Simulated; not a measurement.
Harmonic frequencies (cm⁻¹) at PBE0-D4/def2-TZVP from the program: 111, 174, 182, 227, 307, 371, 411, 466, 668, 706, 804, 896, 913, 1575, 2257, 2457, 3598, 3697.

Each molecule was computed in one conformer, which needn't be the lowest.

(1) Which molecule is it?
A. `N[SiH]([SeH])Br`
B. `OB1BC1`
C. `[OH][Al]1[CH2][GaH]1`
D. `BNC(=O)S`

## Answers

(1) A.

Wall times of runs on species here: PBE0-D4/def2-TZVP vibrational analysis (4 runs), 60 s to 2.6 min each. They ran on 2 to 4 threads of various Arm Neoverse and Intel Xeon processors. Shared hosts; development build.
